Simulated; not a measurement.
# Ligand exchange: SiH(CH3)2Br + Cd(CH3)Br → SiH(CH3)3 + CdBr2

Species: SiH(CH3)2Br, singlet; Cd(CH3)Br, singlet; SiH(CH3)3 (trimethylsilane), singlet; CdBr2 `[Br][Cd][Br]`, singlet. The partners trade Br for CH3: Si–Br and Cd–CH3 bonds give way to Si–CH3 and Cd–Br.

Shapes, held fixed at every level: PBE0-D4/def2-TZVP. Programs: an electronic-structure code. The zero-point and thermal change to 298 K, harmonic and unscaled (PBE0-D4/def2-TZVP), is +1.8 kJ/mol.

Estimate ΔH(298 K) of this reaction.

The highest level, CCSD(T)/def2-TZVPP, gives ΔH(298 K) = -34.3 kJ/mol; the levels span -77.7 to -25.3. The column of differences is taken from that level and isn't an error. No measured value is set beside it here. For atoms past krypton def2 sets carry core potentials with scalar relativity. Relativity is left out for Br. Outer-core shells of Br, Cd are correlated, in sets that cover them unevenly. Core time is wall time times threads, on shared x86 and Arm servers, and rough.

| level | kind | ΔH(298 K) (kJ/mol) | less CCSD(T)/def2-TZVPP | core time (sum over the molecules) |
| --- | --- | --- | --- | --- |
| HF/def2-SVP | Hartree–Fock | -77.7 | -43.4 | – |
| SPW92/def2-TZVPP | LDA | -25.3 | +9.0 | 16 s |
| r2SCAN-D4/def2-TZVPP | meta-GGA | -37.4 | -3.1 | 60 s |
| PBE0-D4/def2-TZVPP | global hybrid | -40.3 | -6.0 | 37 s |
| r2SCAN0-D4/def2-TZVPP | global hybrid | -43.5 | -9.2 | 62 s |
| wB97X-V/def2-TZVPP | range-separated hybrid | -44.1 | -9.8 | 96 s |
| MP2/def2-SVP | perturbation theory | -45.5 | -11.2 | – |
| CCSD(T)/def2-TZVPP | coupled cluster or CI | -34.3 | 0.0 | 24 min |

Time and hardware: 32 timed runs behind this (inputs of 3 to 14 atoms) needed 0.55 s to 4.1 min of wall time each (median 3.8 s), on 2 to 4 threads of Arm Neoverse V2 or Intel Xeon at 2.6 GHz (where recorded). Of these: PBE0-D4/def2-TZVPP single point (4 runs), 1.2 to 4.7 s each; PBE0-D4/def2-TZVP vibrational analysis (4 runs), 11 s to 4.1 min each. Each time covers all that its run computed. Some hosts were shared, and the program was a development build.
